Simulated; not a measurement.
Reactions of `C[CH2][Mg][Br]`.

Computed with an electronic-structure code on PBE0-D4/def2-TZVP structures; ΔE is electronic, products minus reactants. CCSD(T)/CBS is the MP2 limit (def2-TZVPP, def2-QZVPP) plus CCSD(T) − MP2 in def2-TZVPP, frozen cores. This one scheme is used for every species, atoms too. DFT in def2-TZVPP. B3LYP here is the variant with VWN-RPA as its local correlation; programs differ in this. No spin–orbit coupling; open shells (•) take unrestricted orbitals. Spin–orbit coupling would lower the free atoms: clearly for Br. Bonds to Br, Ga, Mg are less sure, by a few kJ/mol each and by 10 to 20 or more in all where they break to atoms, as the def2 sets lack core-valence functions. Scalar relativity is left out up to krypton. One conformer a species, not always the lowest.

```json
{"reaction": "`C[CH2][Mg][Br]` + H₂ → `[CH3][Mg][Br]` + CH₄", "LDA (SPW92) (kcal/mol)": "-21.0", "PBE-D4 (kcal/mol)": "-21.2", "B3LYP-D4 (kcal/mol)": "-22.6"}
{"reaction": "`C[CH2][Mg][Br]` → Br• + `C[CH2][Mg]`•", "LDA (SPW92) (kcal/mol)": "110.7", "PBE-D4 (kcal/mol)": "99.6", "B3LYP-D4 (kcal/mol)": "98.0"}
{"reaction": "`C[CH2][Mg][Br]` + H₂O → `[OH][Mg][Br]` + ethane", "LDA (SPW92) (kcal/mol)": "-31.9", "PBE-D4 (kcal/mol)": "-32.1", "B3LYP-D4 (kcal/mol)": "-35.6"}
{"reaction": "`C[CH2][Mg][Br]` + HCl → `[Cl][Mg][Br]` + ethane", "LDA (SPW92) (kcal/mol)": "-49.7", "PBE-D4 (kcal/mol)": "-51.2", "B3LYP-D4 (kcal/mol)": "-54.2"}
{"reaction": "`C[CH2][Mg][Br]` + HBr → `[Br][Mg][Br]` + ethane", "LDA (SPW92) (kcal/mol)": "-51.6", "PBE-D4 (kcal/mol)": "-53.1", "B3LYP-D4 (kcal/mol)": "-56.0"}
{"reaction": "`C[CH2][Mg][Br]` + `[OH][Ga]([F])[Cl]` → `CC[O][Ga]([F])[Cl]` + `[MgH][Br]`", "LDA (SPW92) (kcal/mol)": "10.6", "PBE-D4 (kcal/mol)": "12.2", "B3LYP-D4 (kcal/mol)": "10.6"}
{"reaction": "`C[CH2][Mg][Br]` + NH₃ → `C[CH2][Mg][NH2]` + HBr", "LDA (SPW92) (kcal/mol)": "36.2", "PBE-D4 (kcal/mol)": "37.4", "B3LYP-D4 (kcal/mol)": "38.0"}
{"reaction": "`C[CH2][Mg][Br]` + NH₃ → `[NH2][Mg][Br]` + ethane", "LDA (SPW92) (kcal/mol)": "-18.4", "PBE-D4 (kcal/mol)": "-18.4", "B3LYP-D4 (kcal/mol)": "-20.7"}
{"reaction": "`C[CH2][Mg][Br]` + H₂O → `C[CH2][Mg][OH]` + HBr", "LDA (SPW92) (kcal/mol)": "21.1", "PBE-D4 (kcal/mol)": "22.1", "B3LYP-D4 (kcal/mol)": "21.6"}
{"reaction": "`C[CH2][Mg][Br]` + H–F → `C[CH2][Mg][F]` + HBr", "LDA (SPW92) (kcal/mol)": "6.6", "PBE-D4 (kcal/mol)": "6.2", "B3LYP-D4 (kcal/mol)": "5.9"}
```

(1) Give the CCSD(T)/CBS values in the same order. (Best estimate.)

Largest T1 diagnostic: 0.014, for `[OH][Ga]([F])[Cl]`.

## Answers

(1) Computed: -21.9, 109.1, -34.5, -53.4, -55.6, 13.9, 38.2, -20.0, 22.5, 8.2 kcal/mol.

Wall times of runs on species here (2 to 11 atoms): PBE-D4/def2-TZVPP single point (21 runs), 0.1 to 3.2 s each on 2 to 4 threads, plus one NVIDIA H100 GPU for one of the runs; B3LYP-D4/def2-TZVPP single point (21 runs), 0.1 to 5 s each on 2 to 4 threads, plus one NVIDIA H100 GPU for one of the runs; PBE0-D4/def2-TZVP relaxation (21 runs), 0.15 to 44 s each on 2 to 4 threads, plus one NVIDIA H100 GPU for one of the runs; PBE0-D4/def2-TZVP vibrational analysis (21 runs), 0.15 s to 2 min each on 2 to 4 threads, plus one NVIDIA H100 GPU for one of the runs. They ran on various AMD EPYC, Arm Neoverse and Intel Xeon processors (where recorded). Some hosts and some GPUs were shared, and the program was a development build.
